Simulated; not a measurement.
Program: an electronic-structure code. Geometries: PBE0-D4/def2-TZVP. ΔE: electronic, gas phase. CCSD(T)/CBS adds triple-zeta CCSD(T) − MP2 to the extrapolated MP2 energy (def2 sets, frozen cores). This one scheme is used for every species. Functionals use def2-TZVPP. B3LYP here is the variant with VWN-RPA as its local correlation; programs differ in this. HSE06 is defined as in plane-wave codes. One conformer a species, not always the lowest.

`NB(Cl)Cl` + `N=C=O` → `O=C=NB(Cl)Cl` + NH₃  (ligand exchange at a B–N bond)

`NB(Cl)Cl`:

```xyz
6

N     0.129   -0.333   -0.725
B    -0.092    0.237    0.516
Cl    0.211    1.953    0.771
Cl   -0.679   -0.747    1.853
H    -0.033   -1.309   -0.905
H     0.464    0.199   -1.510
```

`N=C=O`:

```xyz
4

N     0.112    0.118   -0.748
C    -0.325   -0.048    0.366
O    -0.873   -0.194    1.379
H     1.085    0.125   -0.996
```

`O=C=NB(Cl)Cl`:

```xyz
6

O     2.201   -0.619    1.391
C     1.345   -0.382    0.649
N     0.515   -0.155   -0.190
B    -0.804    0.226   -0.486
Cl   -1.948    0.588    0.787
Cl   -1.310    0.342   -2.150
```

NH₃:

Z-matrix (Å, degrees):
```
N
H 1 1.013
H 1 1.013 2 107.1
H 1 1.013 2 107.1 3 -114.5
```

```json
{"level": "LDA (SPW92)", "ΔE (kcal/mol)": "7.8", "difference from CCSD(T)/CBS": "1.1"}
{"level": "revPBE-D4", "ΔE (kcal/mol)": "5.8", "difference from CCSD(T)/CBS": "-0.9"}
{"level": "BLYP-D4", "ΔE (kcal/mol)": "5.6", "difference from CCSD(T)/CBS": "-1.1"}
{"level": "r2SCAN-D4", "ΔE (kcal/mol)": "6.5", "difference from CCSD(T)/CBS": "-0.2"}
{"level": "B97M-V", "ΔE (kcal/mol)": "5.4", "difference from CCSD(T)/CBS": "-1.3"}
{"level": "B3LYP-D4", "ΔE (kcal/mol)": "6.1", "difference from CCSD(T)/CBS": "-0.6"}
{"level": "r2SCANh-D4", "ΔE (kcal/mol)": "6.6", "difference from CCSD(T)/CBS": "-0.1"}
{"level": "HSE06-D4", "ΔE (kcal/mol)": "6.5", "difference from CCSD(T)/CBS": "-0.2"}
{"level": "BHLYP-D4", "ΔE (kcal/mol)": "6.4", "difference from CCSD(T)/CBS": "-0.3"}
{"level": "CAM-B3LYP-D4", "ΔE (kcal/mol)": "7.0", "difference from CCSD(T)/CBS": "0.3"}
{"level": "ωB97X-V", "ΔE (kcal/mol)": "7.2", "difference from CCSD(T)/CBS": "0.5"}
{"level": "ωB97M-V", "ΔE (kcal/mol)": "7.2", "difference from CCSD(T)/CBS": "0.5"}
{"level": "B2PLYP", "ΔE (kcal/mol)": "6.4", "difference from CCSD(T)/CBS": "-0.3"}
{"level": "PBE", "ΔE (kcal/mol)": "6.6", "difference from CCSD(T)/CBS": "-0.1"}
{"level": "revPBE", "ΔE (kcal/mol)": "6.2", "difference from CCSD(T)/CBS": "-0.5"}
{"level": "BLYP", "ΔE (kcal/mol)": "6.2", "difference from CCSD(T)/CBS": "-0.5"}
{"level": "r2SCAN", "ΔE (kcal/mol)": "6.7", "difference from CCSD(T)/CBS": "0.0"}
{"level": "PBE0", "ΔE (kcal/mol)": "6.9", "difference from CCSD(T)/CBS": "0.2"}
{"level": "B3LYP", "ΔE (kcal/mol)": "6.6", "difference from CCSD(T)/CBS": "-0.1"}
{"level": "r2SCANh", "ΔE (kcal/mol)": "6.8", "difference from CCSD(T)/CBS": "0.1"}
{"level": "r2SCAN0", "ΔE (kcal/mol)": "6.9", "difference from CCSD(T)/CBS": "0.2"}
{"level": "HSE06", "ΔE (kcal/mol)": "6.9", "difference from CCSD(T)/CBS": "0.2"}
{"level": "BHLYP", "ΔE (kcal/mol)": "6.9", "difference from CCSD(T)/CBS": "0.2"}
{"level": "CAM-B3LYP", "ΔE (kcal/mol)": "7.4", "difference from CCSD(T)/CBS": "0.7"}
{"level": "LC-ωPBE", "ΔE (kcal/mol)": "8.1", "difference from CCSD(T)/CBS": "1.4"}
{"level": "RPA@PBE/def2-TZVPP", "ΔE (kcal/mol)": "6.4", "difference from CCSD(T)/CBS": "-0.3"}
{"level": "HF/def2-SVP", "ΔE (kcal/mol)": "6.4", "difference from CCSD(T)/CBS": "-0.3"}
{"level": "MP2/def2-SVP", "ΔE (kcal/mol)": "5.9", "difference from CCSD(T)/CBS": "-0.8"}
{"level": "CCSD/def2-SVP", "ΔE (kcal/mol)": "6.7", "difference from CCSD(T)/CBS": "0.0"}
{"level": "HF/def2-TZVPP", "ΔE (kcal/mol)": "6.7", "difference from CCSD(T)/CBS": "0.0"}
{"level": "MP2/def2-TZVPP", "ΔE (kcal/mol)": "5.8", "difference from CCSD(T)/CBS": "-0.9"}
{"level": "SCS-MP2/def2-TZVPP", "ΔE (kcal/mol)": "6.0", "difference from CCSD(T)/CBS": "-0.7"}
{"level": "CCSD/def2-TZVPP", "ΔE (kcal/mol)": "6.7", "difference from CCSD(T)/CBS": "0.0"}
{"level": "CCSD(T)/def2-TZVPP", "ΔE (kcal/mol)": "6.4", "difference from CCSD(T)/CBS": "-0.3"}
{"level": "HF/def2-QZVPP", "ΔE (kcal/mol)": "6.6", "difference from CCSD(T)/CBS": "-0.1"}
{"level": "MP2/def2-QZVPP", "ΔE (kcal/mol)": "5.9", "difference from CCSD(T)/CBS": "-0.8"}
{"level": "SCS-MP2/def2-QZVPP", "ΔE (kcal/mol)": "6.2", "difference from CCSD(T)/CBS": "-0.5"}
{"level": "HF/CBS(def2)", "ΔE (kcal/mol)": "6.6", "difference from CCSD(T)/CBS": "-0.1"}
{"level": "MP2/CBS(def2)", "ΔE (kcal/mol)": "6.0", "difference from CCSD(T)/CBS": "-0.7"}
{"level": "CCSD/CBS(def2)", "ΔE (kcal/mol)": "7.0", "difference from CCSD(T)/CBS": "0.3"}
{"level": "CCSD(T)/CBS", "ΔE (kcal/mol)": "6.7", "difference from CCSD(T)/CBS": "0"}
```

Largest T1 diagnostic among the species: 0.018.

Leaving LDA and LC-ωPBE aside and taking each functional with its dispersion term where it has one, the values spread over 1.8 kcal/mol, from B97M-V to ωB97X-V. LDA lies +1.2 kcal/mol from PBE without D4.

CCSD(T)/CBS has its own doubt, a few kJ/mol and more with outer-core shells, so smaller differences from it don't rank the levels.

Wall times of runs on species here (4 to 6 atoms): BLYP-D4/def2-TZVPP single point (4 runs), 0.46 to 2.5 s each on 2 to 4 threads; CCSD(T)/def2-SVP single point (4 runs), 0.51 to 2.4 s each on 2 to 4 threads; CAM-B3LYP-D4/def2-TZVPP single point (4 runs), 0.56 to 3.4 s each on 2 to 4 threads; wB97X-V/def2-TZVPP single point (4 runs), 1.9 to 6.5 s each on 2 to 4 threads; CCSD(T)/def2-TZVPP single point (4 runs), 1.6 to 66 s each on 2 to 4 threads, plus one NVIDIA H100 GPU for one of the runs; PBE0-D4/def2-TZVP vibrational analysis (4 runs), 7.5 to 69 s each on 2 to 4 threads. They ran on AMD EPYC 7R13 or Arm Neoverse V2 (where recorded). Some hosts and some GPUs were shared, and the program was a development build.
